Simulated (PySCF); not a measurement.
Compound: 3-acetyl-1-propanol, C5H10O2.
Numbering: `[CH3:1][C:2](=[O:3])[CH2:4][CH2:5][CH2:6][OH:7]` (hydrogens: H8, H9, H10 on C1; H11, H12 on C4; H13, H14 on C5; H15, H16 on C6; H17 on O7)

Geometry (GFN2-xTB, Å), atoms numbered from 1 in this order:
```
atom  x, y, z in Å
C1     2.041    1.004    0.165
C2     0.706    0.772    0.816
O3     0.020    1.666    1.247
C4     0.281   -0.683    0.908
C5    -1.199   -0.837    0.551
C6    -1.416   -0.631   -0.950
O7    -0.876    0.578   -1.422
H8     2.787    0.327    0.574
H9     2.355    2.036    0.298
H10    1.934    0.798   -0.898
H11    0.437   -0.999    1.942
H12    0.898   -1.303    0.258
H13   -1.769   -0.090    1.109
H14   -1.560   -1.828    0.830
H15   -2.491   -0.691   -1.178
H16   -0.903   -1.414   -1.516
H17   -1.251    1.307   -0.912
```

The closed-shell SCF was solved with PySCF and density fitting under several settings on one GFN2-xTB geometry (grid level 2 and gas phase unless stated).

```
                                                   settings  basis functions  SCF cycles     E (Eh)  HOMO (eV)  LUMO (eV)  dipole (D)
                                              PBE0/def2-SVP              148          14  -346.3439      -7.02      -0.09        2.15
PBE0/def2-SVPD, start guess vsap, energy threshold 1e-07 Eh              226          12  -346.3695      -7.25      -0.40        2.44
```

Task: Estimate the rows for these settings: (1) wB97X/pcSseg-1, IEF-PCM dichloromethane; (2) OPBE/pcSseg-1, IEF-PCM tetrahydrofuran, damping 0.3 at the start, DIIS from the seventh cycle.

Result: 
```json
{"settings": "wB97X/pcSseg-1, IEF-PCM dichloromethane", "basis functions": "169", "SCF cycles": "14", "E (Eh)": "-346.8862", "HOMO (eV)": "-9.69", "LUMO (eV)": "2.13", "dipole (D)": "3.07"}
{"settings": "OPBE/pcSseg-1, IEF-PCM tetrahydrofuran, damping 0.3 at the start, DIIS from the seventh cycle", "basis functions": "169", "SCF cycles": "19", "E (Eh)": "-346.8038", "HOMO (eV)": "-5.55", "LUMO (eV)": "-1.27", "dipole (D)": "2.75"}
```

Task: Over all rows, what range does the HOMO–LUMO gap span?

Result: From 4.28 eV (OPBE/pcSseg-1, IEF-PCM tetrahydrofuran, damping 0.3 at the start, DIIS from the seventh cycle) to 11.82 eV (wB97X/pcSseg-1, IEF-PCM dichloromethane). The functional of the narrowest has no exact exchange, that of the widest range-separated exact exchange.

Task: And the dipole moment?

Result: From 2.15 D (PBE0/def2-SVP) to 3.07 D (wB97X/pcSseg-1, IEF-PCM dichloromethane); the largest is 1.43 times the smallest, and the median is 2.59 D.

Task: Compare two rows with the functional PBE0: PBE0/def2-SVP and PBE0/def2-SVPD, start guess vsap, energy threshold 1e-07 Eh. Which energy is lower, and by how much?

Result: PBE0/def2-SVPD, start guess vsap, energy threshold 1e-07 Eh (226 functions) lies 0.0256 Eh or 16 kcal/mol below PBE0/def2-SVP (148 functions).

Whole jobs, the steps after the SCF included, on an Arm Neoverse V2 with one thread, on a shared host:

| settings | work after the SCF | wall time | peak memory |
| --- | --- | --- | --- |
| PBE0/def2-SVP | spin–spin couplings from 15 perturbed nuclei, spin–dipole term left out | 20 s | 0.85 GiB |
| PBE0/def2-SVPD, start guess vsap, energy threshold 1e-07 Eh | 3 singlets by TDA, polarisability | 31 s | 0.79 GiB |
| wB97X/pcSseg-1, IEF-PCM dichloromethane | shieldings | 25 s | 0.89 GiB |
| OPBE/pcSseg-1, IEF-PCM tetrahydrofuran, damping 0.3 at the start, DIIS from the seventh cycle | shieldings, charges and field gradients | 26 s | 0.95 GiB |

Cycle counts include a coarse-grid stage where the run had one. Geometry: GFN2-xTB, one conformer.
